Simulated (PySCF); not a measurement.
Isomers C4H4O3Si:

A. `C(=O)OC1=C[SiH2]C1=O`
B. `O=C(O)C1=C[SiH2]C1=O`
C. SMILES O=C=C1CC(=O)[SiH2]O1

Spectrum 1. ¹³C{¹H} NMR (computed): δ 213.5 (C), 199.0 (CH), 173.0 (C), 164.6 (C).

Spectrum 2. ¹³C{¹H} NMR (computed): δ 215.6 (C), 171.6 (C), 166.4 (CH), 163.4 (CH).

Spectrum 3. ¹³C{¹H} NMR (computed): δ 254.6 (C), 248.0 (C), 91.2 (C), 41.8 (CH2).

- σ from GIAO-PBE0/pcSseg-1
- geometry: GFN2-xTB
- code: PySCF
- non-relativistic Hamiltonian, one conformer, fast rotation and ring inversion assumed for equivalent nuclei, no solvent

δ = σ(ref) − σ, references computed at the same level: ¹³C (σ = 186.93 ppm) against TMS. Acid and N–H amide carbonyl carbons lie up to 10 ppm further downfield in solution (hydrogen bonding). Shifts are as computed. Against solution values, carbons near 30 ppm lie about +3 ppm off and those near 130 ppm about +5 ppm. Of 1309 compounds with measured shifts, 239 miss one by over three times the rms of a fit or turn the order of signals round; such compounds aren't used in these exercises.

Problem. Which spectrum belongs to which compound?

Solution. 1–B, 2–A, 3–C.

- Spectrum 1 (B): 4 ¹³C signals; δC 199.0 is a β carbon of a C=C–C=O unit; δC 164.6 is a carboxylic acid carbon.
- Spectrum 2 (A): 4 ¹³C signals; δC 171.6 is an alkene carbon bearing oxygen; δC 166.4 is a β carbon of a C=C–C=O unit.
- Spectrum 3 (C): 4 ¹³C signals; δC 41.8 is an sp3 CH2 α to a carbonyl; δC 254.6 is a central carbon of a ketene.

Run times: 3 timed runs behind this (PBE0/pcSseg-1 NMR shielding; inputs of 12 atoms) took 40 to 69 s of wall time each, on one thread of Arm Neoverse N1 or Intel Xeon at 2.5 GHz. The hosts were shared with other jobs.
